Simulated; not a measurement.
Compare A (`FC1=C([SiH3])N1`) with its isomer B (`N=C=C(F)[SiH3]`).

Computed with an electronic-structure code on PBE0-D4/def2-TZVP structures; ΔE is electronic, products minus reactants. CCSD(T)/CBS adds triple-zeta CCSD(T) − MP2 to the extrapolated MP2 energy (def2 sets, frozen cores). Functionals use def2-TZVPP. B3LYP here is the variant with VWN-RPA as its local correlation; programs differ in this. Each species was taken in one conformer, which may not be the lowest.

Question: Which isomer does CCSD(T)/CBS put lower? Give the gap. (Estimate.)

Answer: the program gave: B, by 157.8 kJ/mol.

Question: Give E(B) − E(A) in kJ/mol with CCSD/def2-TZVPP, CCSD(T)/def2-SVP, r2SCAN-D4, LDA (SPW92), B2PLYP, HF/def2-TZVPP, B3LYP-D4. (Best estimate.)

Answer: Computed: CCSD/def2-TZVPP -163.6, CCSD(T)/def2-SVP -159.3, r2SCAN-D4 -162.9, LDA (SPW92) -151.7, B2PLYP -166.1, HF/def2-TZVPP -186.4, B3LYP-D4 -173.4. None reverses the order clearly.

Question: Does the order hold for the free energy at 298.15 K (harmonic terms from PBE0-D4)? (Best estimate.)

Answer: the program gave: Yes: G(B) − G(A) = -157.4 kJ/mol, for one conformer each.

Largest T1 diagnostic: 0.015.

In def2-TZVPP, CCSD(T) changes the Hartree–Fock value by +27.4 kJ/mol (the triples alone add +4.6 kJ/mol) and MP2 changes it by +37.2 kJ/mol. Leaving LDA and LC-ωPBE aside and taking each functional with its dispersion term where it has one, the values, not all of them listed here, spread over 22.1 kJ/mol, from BHLYP-D4 to PBE-QIDH. LDA lies +5.3 kJ/mol from PBE without D4.

Wall-clock times of runs on species here (9 atoms): LC-wPBE/def2-TZVPP single point (2 runs), 3.4 to 3.5 s each; B3LYP-D4/def2-TZVPP single point (2 runs), 6 s each; r2SCAN-D4/def2-TZVPP single point (2 runs), 6.5 to 7 s each; PBE0-D4/def2-TZVP vibrational analysis (2 runs), 2.9 to 3 min each. They ran on 2 threads of Arm Neoverse V1. The hosts were shared with other jobs. The program was a development build.
